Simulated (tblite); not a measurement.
Compound: C4H11NSi.
Numbering: `[NH2:1][SiH2:2][CH:3]1[CH2:4][CH2:5][CH2:6]1` (hydrogens: H7, H8 on N1; H9, H10 on Si2; H11 on C3; H12, H13 on C4; H14, H15 on C5; H16, H17 on C6)

Computed with GFN2-xTB (tblite), gas phase: Langevin dynamics at 300 K from the optimised GFN2-xTB geometry, time step 0.5 fs, friction 0.01 fs⁻¹, 2000 steps.

Start geometry:
```
atom  x, y, z in Å
N1     -2.609    0.380   -0.088
Si2    -1.165    0.974   -0.818
C3      0.070   -0.462   -0.769
C4      0.434   -0.945    0.648
C5      1.771   -0.202    0.535
C6      1.533   -0.029   -0.970
H7     -2.933   -0.544   -0.326
H8     -3.394    1.003    0.000
H9     -0.753    2.097    0.025
H10    -1.277    1.432   -2.215
H11    -0.240   -1.267   -1.439
H12     0.558   -2.026    0.710
H13    -0.226   -0.623    1.451
H14     1.769    0.747    1.069
H15     2.659   -0.764    0.819
H16     1.689    0.973   -1.367
H17     2.109   -0.733   -1.571
```

The statistics below take the 31 frames saved every 25 fs from 250 to 1000 fs; their kinetic temperature (all 3N coordinates) averages 344 K.

Problem. Give the mean, spread and extremes of the bond lengths.

Solution. 
| bond | start (Å) | mean (Å) | standard deviation (Å) | shortest (Å) | longest (Å) |
| --- | --- | --- | --- | --- | --- |
| N1–Si2 | 1.724 | 1.731 | 0.040 | 1.648 | 1.805 |
| Si2–C3 | 1.895 | 1.906 | 0.035 | 1.833 | 1.985 |
| C3–C4 | 1.540 | 1.549 | 0.046 | 1.447 | 1.658 |
| C4–C5 | 1.533 | 1.542 | 0.037 | 1.455 | 1.621 |
| C5–C6 | 1.533 | 1.535 | 0.036 | 1.469 | 1.618 |
| C3–C6 | 1.539 | 1.540 | 0.032 | 1.467 | 1.633 |
| N1–H7 | 1.007 | 1.011 | 0.031 | 0.952 | 1.069 |
| N1–H8 | 1.006 | 1.011 | 0.027 | 0.957 | 1.070 |
| Si2–H9 | 1.464 | 1.479 | 0.039 | 1.400 | 1.551 |
| Si2–H10 | 1.475 | 1.482 | 0.049 | 1.395 | 1.569 |
| C3–H11 | 1.092 | 1.092 | 0.020 | 1.060 | 1.141 |
| C4–H12 | 1.090 | 1.097 | 0.038 | 1.032 | 1.183 |
| C4–H13 | 1.088 | 1.092 | 0.026 | 1.044 | 1.150 |
| C5–H14 | 1.088 | 1.093 | 0.029 | 1.030 | 1.170 |
| C5–H15 | 1.089 | 1.094 | 0.033 | 1.021 | 1.158 |
| C6–H16 | 1.089 | 1.099 | 0.034 | 1.038 | 1.159 |
| C6–H17 | 1.090 | 1.090 | 0.025 | 1.031 | 1.138 |

Problem. Give the same statistics for bond angles, one of each kind among heavy atoms.

Solution. 
| angle | start (°) | mean (°) | standard deviation (°) | smallest (°) | largest (°) |
| --- | --- | --- | --- | --- | --- |
| N1–Si2–C3 | 105.9 | 106.6 | 6.3 | 96.2 | 120.1 |
| Si2–C3–C4 | 114.6 | 115.2 | 4.9 | 103.5 | 129.5 |
| Si2–C3–C6 | 113.8 | 115.1 | 4.9 | 103.8 | 123.3 |
| C4–C3–C6 | 89.1 | 89.1 | 2.7 | 83.1 | 94.5 |
| C3–C4–C5 | 89.2 | 89.0 | 2.6 | 84.4 | 94.0 |
| C4–C5–C6 | 89.5 | 89.6 | 2.6 | 83.8 | 95.0 |

Problem. Follow the torsion N1–Si2–C3–C4 through every second one of these frames.

Solution. 
```tsv
t (fs)	N1–Si2–C3–C4 (°)
250	-66
300	-64
350	-59
400	-64
450	-67
500	-71
550	-88
600	-82
650	-97
700	-86
750	-77
800	-75
850	-85
900	-85
950	-62
1000	-51
```

Largest departure from the start value over all these frames: N1–Si2–C3–C4 43° (start -62°).

Problem. How widely does the potential energy scatter, against a harmonic estimate?

Solution. Mean 0.74 eV above the start, standard deviation 0.145 eV, range 0.47 to 1.06 eV. For 45 classical harmonic modes at 300 K the canonical values are 45kT/2 = 0.58 eV and kT·√(45/2) = 0.123 eV.

The run is classical and short, so these are rough statistics of one trajectory.

What follows is the cost of the whole dynamics run. Time: 9.2 s of wall time; peak memory 0.18 GiB. Hardware: one thread of an Arm Neoverse V2 (shared host).
